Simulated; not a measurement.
Reaction (ligand exchange at the Si–C bond): `O=COC[SiH2]Cl` + `C=N` → `C=N[SiH2]Cl` + `COC=O`

Isolated molecules relaxed with PBE0-D4/def2-TZVP; ΔE leaves out vibrations. CCSD(T)/CBS is the MP2 limit (def2-TZVPP, def2-QZVPP) plus CCSD(T) − MP2 in def2-TZVPP, frozen cores. This one scheme is used for every species. DFT in def2-TZVPP. One conformer a species, not always the lowest.

| species | LC-ωPBE energy (Eh) |
| --- | --- |
| `O=COC[SiH2]Cl` | -979.17002 |
| `C=N` | -94.60276 |
| `C=N[SiH2]Cl` | -844.77733 |
| `COC=O` | -229.02062 |

Task: Work out ΔE.

Result: ΔE = (-844.77733) + (-229.02062) − (-979.17002) − (-94.60276) = -0.02517 Eh = -66.1 kJ/mol. CCSD(T)/CBS gives -66.4 kJ/mol.

Largest T1 diagnostic among the species: 0.015.

In def2-TZVPP, CCSD(T) changes the Hartree–Fock value by +16.1 kJ/mol (the triples alone add +1.4 kJ/mol) and MP2 changes it by +10.7 kJ/mol. At CCSD(T), def2-SVP lies +4.5 kJ/mol from the extrapolated value and def2-TZVPP +1.1 kJ/mol.

Wall-clock times of runs on species here (5 to 11 atoms): CCSD(T)/def2-SVP single point (4 runs), 0.6 to 15 s each; PBE0-D4/def2-TZVP vibrational analysis (4 runs), 11 s to 4.7 min each. They ran on 2 to 4 threads of Arm Neoverse V1 (where recorded). Some hosts were shared with other jobs. The program was a development build.
